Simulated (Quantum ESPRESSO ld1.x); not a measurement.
Results of a calculation; reference values are marked as such.
Species: Ac2+. Configuration: [Rn] 7s1.

Code: ld1.x of Quantum ESPRESSO 7.5. Model: scalar-relativistic Kohn-Sham, BLYP, spin-unpolarised, spherical densities, point nucleus.

Energy parts (hartree):
part                      energy
total                 -25704.472
kinetic                29869.578
electron-nucleus      -64718.021
Hartree                 9589.555
exchange-correlation    -445.584

Orbitals (lengths in bohr, moments of r in powers of bohr):
[
 {"orbital": "1s", "occ.": "2", "eigenvalue (hartree)": "-3937.61", "<r^2>": "0.0002866"},
 {"orbital": "2s", "occ.": "2", "eigenvalue (hartree)": "-727.333", "<r^2>": "0.004303"},
 {"orbital": "2p", "occ.": "6", "eigenvalue (hartree)": "-610.558", "<r^2>": "0.003790"},
 {"orbital": "3s", "occ.": "2", "eigenvalue (hartree)": "-181.750", "<r^2>": "0.02758"},
 {"orbital": "3p", "occ.": "6", "eigenvalue (hartree)": "-149.066", "<r^2>": "0.02926"},
 {"orbital": "3d", "occ.": "10", "eigenvalue (hartree)": "-119.338", "<r^2>": "0.02431"},
 {"orbital": "4s", "occ.": "2", "eigenvalue (hartree)": "-45.5354", "<r^2>": "0.1286"},
 {"orbital": "4p", "occ.": "6", "eigenvalue (hartree)": "-34.8514", "<r^2>": "0.1492"},
 {"orbital": "4d", "occ.": "10", "eigenvalue (hartree)": "-23.6334", "<r^2>": "0.1639"},
 {"orbital": "4f", "occ.": "14", "eigenvalue (hartree)": "-11.5634", "<r^2>": "0.1688"},
 {"orbital": "5s", "occ.": "2", "eigenvalue (hartree)": "-10.1692", "<r^2>": "0.5692"},
 {"orbital": "5p", "occ.": "6", "eigenvalue (hartree)": "-6.94509", "<r^2>": "0.7265"},
 {"orbital": "5d", "occ.": "10", "eigenvalue (hartree)": "-3.45343", "<r^2>": "1.049"},
 {"orbital": "6s", "occ.": "2", "eigenvalue (hartree)": "-1.99818", "<r^2>": "2.826"},
 {"orbital": "6p", "occ.": "6", "eigenvalue (hartree)": "-1.23424", "<r^2>": "4.243"},
 {"orbital": "7s", "occ.": "1", "eigenvalue (hartree)": "-0.54029", "<r^2>": "15.21"}
]

The highest occupied level is 7s at -14.702 eV. The density falls to 0.001 e/bohr^3 at r = 4.53 bohr. Summed over all electrons, <r^2> = 67.97 bohr^2, which gives a Langevin (diamagnetic) susceptibility term of -53.8 x 10^-6 cm^3/mol. For comparison, the ionisation energy in NIST's Atomic Spectra Database is 17.44 eV (semi-empirical). In exact Kohn-Sham theory the highest level is minus the ionisation energy, but local and semilocal functionals leave it too shallow, through self-interaction and a potential that decays too fast; potentials with the right tail come closer.

Beside tabulated values, note that spin-unpolarised runs miss the spin-polarisation part of the exchange energy of open shells, and scalar-relativistic runs lack spin-orbit coupling.

The run behind this took 0.75 s of wall time on one thread of Intel Xeon at 2.6 GHz. The host was shared, so the time is rough.
